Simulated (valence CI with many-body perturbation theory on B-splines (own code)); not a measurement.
No³⁸⁺: magnetic and hyperfine properties of the levels

Computed by relativistic CI+MBPT: four valence electrons over a frozen Dirac-Fock core [Kr] 4d10 4f14, radial functions for each j: 11 s, 11 p, 10 d, 8 f, 5 g, 2 h, with the one-electron correlation potential Σ1, the two-electron term Σ2, the three-electron term Σ3, Breit, model QED; selected CI, second order for the rest, scaled by the run's own slope (own B-spline code, finite nucleus).

The last digits are not significant, and no measured levels were compared; by estimate large intervals hold to a few tenths of a per cent, small ones and those within an open d or f shell to about a per cent. The list stops below the first excitations out of the core.

A/g_I is the dipole constant over the nuclear g factor μ/I (μ in nuclear magnetons, uniformly magnetised nucleus), B/Q the quadrupole constant per barn. Both hold the static response of the core; the bare values leave it out. Large factors of s and p1/2 electrons are usually good to 5 to 10 %; those of open d and f shells near neutrality can be off by tens of per cent, and small factors of p3/2, d and f electrons come from cancelling terms and can be off by a factor of two or in sign, in half-filled shells by more. B is blank for J = 1/2, where it vanishes, and for nearly pure S terms. Energies count from the lowest level. Levels with J = 0 are left out.

Levels are named by their leading jj configuration (3d3/2^4 stands for four electrons in 3d with j = 3/2), which in mixed levels can hold well under half, so a name can repeat and another be missing.

```
                 Level  E (cm⁻¹)      g  A/g_I (MHz)  A/g_I bare  B/Q (MHz/b)  B/Q bare
(5s^2 5p1/2 5p3/2) J=1   1118200  1.498      -198000     -194000        61100     58300
(5s^2 5p1/2 5p3/2) J=2   1143100  1.170       300000      288000       113000    107000
(5s 5p1/2^2 5p3/2) J=2   1832400  1.530       743000      713000       115000    110000
(5s 5p1/2^2 5p3/2) J=1   1915300  1.115      -631000     -611000        73200     69900
```

Timing: the run behind this needed 1.8 min (wall time) on one thread of Arm Neoverse V1. The host was shared, so the time is rough.
